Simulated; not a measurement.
A set of 12 reactions (ligand exchange), with CCSD(T)/CBS values in kJ/mol:

```tsv
reaction	ΔE
`[SiH3]C1[SiH2][Te]1` + `[OH][Ge][F]` → `[F][Ge][O][SiH3]` + `C1[SiH2][Te]1`	-76.1
`O=CO[SiH2]F` + `BCS` → `BCS[SiH2]F` + `O=CO`	25.5
`C[Si](F)(Cl)[O][AlH2]` + `NCF` → `FC[NH][AlH2]` + `C[Si](O)(F)Cl`	73.3
`B[SiH2]N` + `O[SiH2][GeH3]` → `BO[SiH2][GeH3]` + `N[SiH3]`	-165.5
`B[SeH]` + `N=C(O)[SiH3]` → `B/N=C(/O)[SiH3]` + H₂Se	-12.7
`C=C=C[SiH2][SiH3]` + `NC[SiH2]S` → `NC[SiH2]S[SiH3]` + `C=C=C[SiH3]`	-61.3
`C[NH][Ga]([F])[F]` + NH₃ → `[NH2][Ga]([F])[F]` + CH₃NH₂	2.6
`C[SiH2]N[SiH3]` + `NC(O)O` → `OC(O)N[SiH3]` + `C[SiH2]N`	19.0
`CO[SiH2][NH][GeH3]` + `SS` → `S[S][GeH3]` + `CO[SiH2]N`	-38.7
`N[SiH2]C(=O)[SeH]` + `[NH2][GeH2][NH2]` → `N[SiH2][NH][GeH2][NH2]` + `O=C[SeH]`	-70.7
`FC1OCN1[SiH3]` + `[SiH3][NH][AlH][Cl]` → `[SiH3][N]([SiH3])[AlH][Cl]` + `FC1NCO1`	-7.8
`BC(=O)CO` + `[SiH3][GaH][SH]` → `B[S][GaH][SiH3]` + `O=CCO`	-79.8
```

Calculated with an electronic-structure code (gas phase, PBE0-D4/def2-TZVP geometries, no zero-point term in ΔE). CBS: MP2 limit from def2 TZ/QZ plus the TZ coupled-cluster correction, frozen cores. This one scheme is used for every species. Functionals use def2-TZVPP. B3LYP here is the variant with VWN-RPA as its local correlation; programs differ in this. def2 core potentials past Kr. For Ga, Ge, Se, Te outer-core shells are correlated without core-valence functions, which leaves a few kJ/mol of doubt a bond. Scalar relativity is left out up to krypton. One conformer a species, not always the lowest. Close contacts that the SMILES don't draw, and that count in the energies: O···B 1.73 Å in `BC(=O)CO`.

Q: Give the mean, mean absolute and largest difference (level minus CCSD(T)/CBS, kJ/mol) for: PBE-D4, r2SCAN-D4, PBE0-D4, B3LYP-D4, ωB97X-V, ωB97M-V, B2PLYP, PBE0, B3LYP, HF/def2-TZVPP, CCSD(T)/def2-TZVPP, MP2/def2-QZVPP, MP2/CBS(def2), CCSD/CBS(def2). (Estimate.)

A: the program gave:
```json
{"level": "PBE-D4", "mean": "-0.3", "mean absolute": "8.1", "largest": "-18.1"}
{"level": "r2SCAN-D4", "mean": "-1.2", "mean absolute": "3.5", "largest": "-10.6"}
{"level": "PBE0-D4", "mean": "-0.7", "mean absolute": "5.1", "largest": "-13.2"}
{"level": "B3LYP-D4", "mean": "-2.0", "mean absolute": "3.7", "largest": "-17.5"}
{"level": "ωB97X-V", "mean": "-0.4", "mean absolute": "2.5", "largest": "-5.7"}
{"level": "ωB97M-V", "mean": "-1.7", "mean absolute": "2.9", "largest": "-8.6"}
{"level": "B2PLYP", "mean": "-1.6", "mean absolute": "3.4", "largest": "-9.7"}
{"level": "PBE0", "mean": "-0.4", "mean absolute": "5.7", "largest": "-11.5"}
{"level": "B3LYP", "mean": "-1.4", "mean absolute": "5.3", "largest": "-16.3"}
{"level": "HF/def2-TZVPP", "mean": "-2.8", "mean absolute": "10.0", "largest": "-28.8"}
{"level": "CCSD(T)/def2-TZVPP", "mean": "0.2", "mean absolute": "1.8", "largest": "4.5"}
{"level": "MP2/def2-QZVPP", "mean": "-1.9", "mean absolute": "2.5", "largest": "-8.8"}
{"level": "MP2/CBS(def2)", "mean": "-2.0", "mean absolute": "2.8", "largest": "-10.0"}
{"level": "CCSD/CBS(def2)", "mean": "0.0", "mean absolute": "1.6", "largest": "-4.1"}
```

The largest T1 diagnostic in the set is 0.016, for `O=CO` (customary mark 0.02).

CCSD(T)/CBS is a level of theory with its own doubt, and the functionals carry their triple-zeta basis error, so these figures describe this set and don't rank the functionals.

Wall times of runs on species here (3 to 14 atoms): PBE-D4/def2-TZVPP single point (48 runs), 0.65 to 10 s each on 2 to 4 threads, plus one NVIDIA H100 GPU for 4 of the runs; B3LYP-D4/def2-TZVPP single point (48 runs), 0.81 to 17 s each on 2 to 4 threads, plus one NVIDIA H100 GPU for 4 of the runs; wB97X-V/def2-TZVPP single point (48 runs), 1.3 to 21 s each on 2 to 4 threads, plus one NVIDIA H100 GPU for 4 of the runs; MP2/def2-QZVPP single point (41 runs), 3.6 to 55 s each on 2 to 4 threads, plus one NVIDIA H100 GPU for 5 of the runs; PBE0-D4/def2-TZVP relaxation (48 runs), 2.4 s to 4.5 min each on 2 to 4 threads, plus one NVIDIA H100 GPU for 6 of the runs; PBE0-D4/def2-TZVP vibrational analysis (36 runs), 4.5 s to 3.4 min each on 2 to 4 threads, plus one NVIDIA H100 GPU for 2 of the runs. They ran on various AMD EPYC, Arm Neoverse and Intel Xeon processors (where recorded). Some hosts and some GPUs were shared, and the program was a development build.
